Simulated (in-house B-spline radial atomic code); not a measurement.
Configurations of the radium ion Ra⁵⁺, with energies counted from [Xe] 4f14 5d10 6s2 6p3. Level of theory: Dirac-Hartree-Fock, average of configuration, Fermi nucleus of rms radius 5.7211 fm; calculated with a B-spline radial code for spherical atoms. Energies include first-order Breit, QED and recoil terms.

Occupations are held fixed; configurations that lie above the ionisation limit could autoionise.

| configuration | E - E(ref) (eV) | highest orbital | its <r> (bohr) |
| --- | --- | --- | --- |
| [Xe] 4f14 5d10 6s2 6p2 10s1 | 55.2 | 10s1/2 | 10.85 |
| [Xe] 4f14 5d10 6s1 6p3 10g1 | 82.839 | 10g7/2 | 22.71 |
| [Xe] 4f14 5d9 6s2 6p3 8s1 | 105.06 | 8s1/2 | 5.203 |
| [Xe] 4f14 5d9 6s2 6p3 8f1 | 117.13 | 8f7/2 | 9.386 |
| [Xe] 4f14 5d9 6s2 6p3 9f1 | 120.13 | 9f7/2 | 12.87 |
| [Kr] 4d9 4f14 5s2 5p6 5d10 6s2 6p4 | 613.73 | 6p3/2 | 1.892 |
| [Kr] 4d9 4f14 5s2 5p6 5d10 6s2 6p3 10s1 | 671.49 | 10s1/2 | 10.75 |
| [Kr] 4d9 4f14 5s2 5p6 5d10 6s2 6p3 9g1 | 676.74 | 9g7/2 | 17.98 |

**Question.** Order these further configurations by energy, lowest first.
A. [Xe] 4f14 5d10 6s1 6p3 9d1
B. [Xe] 4f14 5d10 5f1 6s1 6p3
C. [Xe] 4f14 5d9 6s2 6p3 10g1
D. [Xe] 4f14 5d10 6s1 6p3 7g1
E. [Xe] 4f14 5d10 6s2 6p2 8d1

**Answer.** B (41.769 eV), E (50.312 eV), A (76.248 eV), D (77.591 eV), C (123.98 eV).

**Question.** How far above the reference does [Kr] 4d9 4f14 5s2 5p6 5d10 6s2 6p3 10g1 lie?

**Answer.** 677.93 eV; its least bound orbital is 10g7/2 with <r> = 22.66 bohr.

**Question.** How far above the reference does [Xe] 4f14 5d9 5g1 6s2 6p3 lie?

**Answer.** 109 eV; its least bound orbital is 5g7/2 with <r> = 4.353 bohr.

**Question.** How far above the reference does [Xe] 4f13 5d10 6s2 6p3 8g1 lie?

**Answer.** 336.12 eV; its least bound orbital is 8g7/2 with <r> = 13.81 bohr.

Cost: 17 timed runs behind this took 1.3 to 3.8 s of wall time each (median 1.7 s), on one thread (processor not recorded).
